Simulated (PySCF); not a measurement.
A PySCF script (with the pyscf-properties extension) for the NMR shieldings of SMILES OB(O)c1ccc(Br)cn1, C5H5BBrNO2, on a PBE0-D3(BJ)/def2-SVP geometry:

```python
import basis_set_exchange as bse
import numpy as np
from pyscf import gto, dft
from pyscf.prop import nmr

atoms = """
O    -2.460724   -1.430490    1.036995
B    -1.979933   -0.912420   -0.109371
O    -2.725175   -0.990252   -1.241760
C    -0.535122   -0.243370   -0.026359
C     0.157421    0.365911   -1.077281
C     1.423718    0.901827   -0.858194
C     1.958019    0.807854    0.423044
Br    3.663749    1.494074    0.810030
C     1.209239    0.190636    1.431433
N     0.007039   -0.313078    1.204247
H    -1.782447   -1.279680    1.717766
H    -2.306588   -0.594368   -2.008903
H    -0.282707    0.428197   -2.076676
H     1.987337    1.381604   -1.660773
H     1.612747    0.110781    2.446343
"""
names = dict.fromkeys(["O", "B", "C", "Br", "N", "H"], "pcSseg-1")
basis = {el: gto.basis.parse(bse.get_basis(n, elements=[el], fmt="nwchem")) for el, n in names.items()}
mol = gto.M(atom=atoms, basis=basis, charge=0, verbose=0)
mf = dft.RKS(mol, xc="PBE0")
mf.grids.level = 2
mf.grids.alignment = dft.numint.BLKSIZE   # the property module wants whole blocks of grid points
mf.conv_tol = 1e-9
mf.kernel()

calc = nmr.RKS(mf)   # GIAO
C = mf.mo_coeff
Co = C[:, mf.mo_occ > 0]
resp = mf.gen_response(singlet=True, hermi=2)
def vind(x):   # induced exchange potential for any number of trial vectors
    d = np.einsum("pi,xij,qj->xpq", C, 2 * x.reshape(-1, C.shape[1], Co.shape[1]), Co, optimize=True)
    return np.einsum("xpq,pi,qj->xij", resp(d - d.transpose(0, 2, 1)), C, Co, optimize=True).ravel()
mo1, _ = nmr.rhf.solve_mo1(calc, with_cphf=vind)
sigma = calc.kernel(mo1)
for i, s in enumerate(sigma):   # ppm
    w = np.linalg.eigvalsh((s + s.T) / 2)
    print("%2d %-2s iso %8.1f  s11 %8.1f  s22 %8.1f  s33 %8.1f" % (i, mol.atom_pure_symbol(i), w.mean(), *w))
```

Task: What does it print?

Result: 
```
 0 O  iso    206.2  s11     58.9  s22    238.7  s33    320.9
 1 B  iso     75.1  s11     50.6  s22     83.4  s33     91.3
 2 O  iso    231.7  s11    112.8  s22    269.1  s33    313.4
 3 C  iso     25.4  s11    -73.9  s22    -13.4  s33    163.6
 4 C  iso     54.1  s11    -60.6  s22     51.1  s33    171.7
 5 C  iso     39.7  s11    -67.9  s22     29.8  s33    157.1
 6 C  iso     41.4  s11    -55.2  s22     51.7  s33    127.8
 7 Br iso   2054.4  s11   1628.5  s22   1670.2  s33   2864.6
 8 C  iso     26.8  s11    -75.2  s22     30.3  s33    125.4
 9 N  iso   -100.2  s11   -391.2  s22   -185.6  s33    276.0
10 H  iso     23.9  s11     14.1  s22     24.0  s33     33.5
11 H  iso     27.1  s11     19.5  s22     25.9  s33     35.8
12 H  iso     24.0  s11     20.0  s22     22.9  s33     29.1
13 H  iso     23.4  s11     18.7  s22     22.1  s33     29.5
14 H  iso     22.4  s11     17.0  s22     20.9  s33     29.4
```

These numbers come from an equivalent density-fitted implementation of the same equations, which agrees with the script to about 0.01 ppm for H and up to a few tenths of a ppm for heavy atoms, so last digits may differ.

Task: Turn these shieldings into chemical shifts. Scale: H2O for 17O (334.56 ppm); BF3·OEt2 for 11B (100.73 ppm); 13C (184.41 ppm) and 1H (31.27 ppm) vs TMS; HBr for 79Br (2584.45 ppm); 15N (265.67 ppm) against NH3 (reference shieldings calculated alike).

Result: Averaging equivalent atoms: O 0/2: 115.6; B 1: 25.6; C 3: 159.0; C 8: 157.6; C 5: 144.7; C 6: 143.0; C 4: 130.3; Br 7: 530; N 9: 365.9; H 14: 8.83; H 13: 7.85; H 12: 7.28; H 10/11: 5.79 ppm. Experimental scales use liquid or dissolved standards, which lie at an offset from isolated NH3 (liquid NH3: subtract about 20 ppm) and H2O (liquid H2O: subtract about 36 ppm). Unscaled 15N shifts of sp2 nitrogen come out 20 to 40 ppm too high even then.

Relativistic effects, spin–orbit coupling among them, are left out; they matter for Br and for the light atoms bonded to it.

Size and cost of the density-fitted run: 219 basis functions, 86 s wall time on 1 thread of an Arm Neoverse N1, shared host; peak memory 1 GiB.
